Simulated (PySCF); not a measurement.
Predicted microwave data (PBE0/pcSseg-1 in PySCF (dipole) on a GFN2-xTB geometry, gas phase) for one isomer of C7H8O2P2:

* Rotational constants: A = 1961, B = 474.4, C = 383.9 MHz
* Dipole components: |μa| = 0.47 D, |μb| = 1.69 D, |μc| = 0.17 D
* Inertial defect: -6.59 u·Å²
* κ: -0.89

Question: Which candidate fits, each taken in the one conformer that was computed?
A. `[CH3:1][O:2][C:3](=[O:4])[c:5]1[cH:6][p:7][cH:8][p:9][c:10]1[CH3:11]` with C1–O2–C3–O4 0°, O2–C3–C5–C6 57°
B. `[CH3:1][O:2][C:3](=[O:4])[c:5]1[p:6][cH:7][cH:8][c:9]([CH3:10])[p:11]1` with C1–O2–C3–O4 1°, O2–C3–C5–P6 179°
C. `[CH3:1][O:2][C:3](=[O:4])[c:5]1[cH:6][p:7][c:8]([CH3:9])[p:10][cH:11]1` with C1–O2–C3–O4 0°, O2–C3–C5–C6 3°

Answer: C. It is COC(=O)c1cpc(C)pc1, an asymmetric top. The candidates at the same level (rigid rotor, commonest isotopes):

```tsv
SMILES	A (MHz)	B (MHz)	C (MHz)	μa (D)	μb (D)	μc (D)	Δ (u·Å²)	point group	rotor
COC(=O)c1cpcpc1C	1411	595.9	447.1	1.68	0.46	1.29	-75.98	C1	asymmetric top
COC(=O)c1pccc(C)p1	1453	633.1	443.5	2.34	2.08	0.09	-6.44	near Cs	asymmetric top
COC(=O)c1cpc(C)pc1	1961	474.4	383.9	0.47	1.69	0.17	-6.59	–	asymmetric top
```

`COC(=O)c1cpcpc1C` has A 28 % too low; `COC(=O)c1pccc(C)p1` has B 33 % too high. No structure here is proved a minimum.

Cost: 3 timed runs behind this (PBE0/pcSseg-1 NMR shielding; inputs of 19 atoms) took 48 to 67 s of wall time each, on one thread of Arm Neoverse V1 or Arm Neoverse V2. The hosts were shared with other jobs, which can slow a run.
